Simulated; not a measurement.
Bk I, configuration [Hg] 5f9 6p4 7s2 6f2 (not the ground configuration).

Method: scalar-relativistic Kohn-Sham, PBE, spin-polarised, spherical densities, point nucleus; open shells are filled with parallel spins first (spin-orbit coupling, left out, can overturn this in heavy ions); computed with a radial shooting solver on a logarithmic mesh with Libxc functionals.

Energy parts (eV):
total: -872816.20
kinetic: 1054318.27
electron-nucleus: -2233780.11
Hartree: 320790.07
exchange-correlation: -14144.44

Orbitals (lengths in bohr, moments of r in powers of bohr; <r^-3> diverges for s and p1/2; r(max) is where P^2 peaks):
| orbital | occ. | eigenvalue (eV) | <r> | r(max) | <r^-3> | <r^2> |
|---|---|---|---|---|---|---|
| 1s up | 1 | -132388.8 | 0.01257 | 0.007334 | - | 0.0002237 |
| 1s down | 1 | -132388.8 | 0.01257 | 0.007334 | - | 0.0002237 |
| 2s up | 1 | -25279.56 | 0.05275 | 0.04435 | - | 0.003321 |
| 2s down | 1 | -25279.49 | 0.05275 | 0.04435 | - | 0.003321 |
| 2p up | 3 | -20555.19 | 0.05000 | 0.03857 | 59770 | 0.003069 |
| 2p down | 3 | -20555.10 | 0.05000 | 0.03857 | 59770 | 0.003069 |
| 3s up | 1 | -6501.028 | 0.1363 | 0.1260 | - | 0.02130 |
| 3s down | 1 | -6500.359 | 0.1363 | 0.1260 | - | 0.02130 |
| 3p up | 3 | -5207.319 | 0.1419 | 0.1303 | 14810 | 0.02340 |
| 3p down | 3 | -5206.607 | 0.1419 | 0.1303 | 14810 | 0.02340 |
| 3d up | 5 | -4183.650 | 0.1295 | 0.1068 | 1561 | 0.01958 |
| 3d down | 5 | -4183.081 | 0.1295 | 0.1068 | 1561 | 0.01958 |
| 4s up | 1 | -1718.180 | 0.2935 | 0.2799 | - | 0.09719 |
| 4s down | 1 | -1717.699 | 0.2935 | 0.2800 | - | 0.09720 |
| 4p up | 3 | -1296.983 | 0.3188 | 0.3021 | 4005 | 0.1153 |
| 4p down | 3 | -1296.568 | 0.3188 | 0.3021 | 4004 | 0.1153 |
| 4d up | 5 | -907.4530 | 0.3298 | 0.3047 | 389.0 | 0.1250 |
| 4d down | 5 | -906.9924 | 0.3298 | 0.3047 | 388.9 | 0.1250 |
| 4f up | 7 | -506.1269 | 0.3215 | 0.2619 | 88.86 | 0.1203 |
| 4f down | 7 | -505.4413 | 0.3214 | 0.2620 | 88.86 | 0.1202 |
| 5s up | 1 | -402.5577 | 0.6013 | 0.5740 | - | 0.4040 |
| 5s down | 1 | -400.4496 | 0.6002 | 0.5734 | - | 0.4026 |
| 5p up | 3 | -269.5362 | 0.6808 | 0.6414 | 999.9 | 0.5201 |
| 5p down | 3 | -266.8734 | 0.6791 | 0.6405 | 1007 | 0.5174 |
| 5d up | 5 | -138.9409 | 0.7910 | 0.7186 | 80.55 | 0.7102 |
| 5d down | 5 | -135.6966 | 0.7878 | 0.7167 | 81.47 | 0.7045 |
| 6s up | 1 | -72.0742 | 1.310 | 1.207 | - | 1.914 |
| 6s down | 1 | -67.7976 | 1.316 | 1.206 | - | 1.934 |
| 6p up | 3 | -39.9690 | 1.612 | 1.447 | 165.7 | 2.912 |
| 6p down | 1 | -36.2273 | 1.642 | 1.456 | 158.3 | 3.032 |
| 5f up | 7 | -20.9055 | 1.164 | 0.8975 | 9.287 | 1.634 |
| 5f down | 2 | -17.0349 | 1.179 | 0.8910 | 9.320 | 1.696 |
| 7s up | 1 | -12.4370 | 3.126 | 2.832 | - | 10.89 |
| 7s down | 1 | -11.5345 | 3.222 | 2.911 | - | 11.57 |
| 6f up | 2 | -0.6468 | 9.589 | 8.678 | 0.03919 | 105.2 |

The highest occupied level is 6f up at -0.647 eV. Summed over all electrons, <r^2> = 278.5 bohr^2, which gives a Langevin (diamagnetic) susceptibility term of -221 x 10^-6 cm^3/mol. Spin moment in Bohr magnetons: 9. The density falls to 0.001 e/bohr^3 at r = 4.83 bohr.

Time and hardware: the calculation behind this needed 0.44 s (wall time) on one thread (processor not recorded).
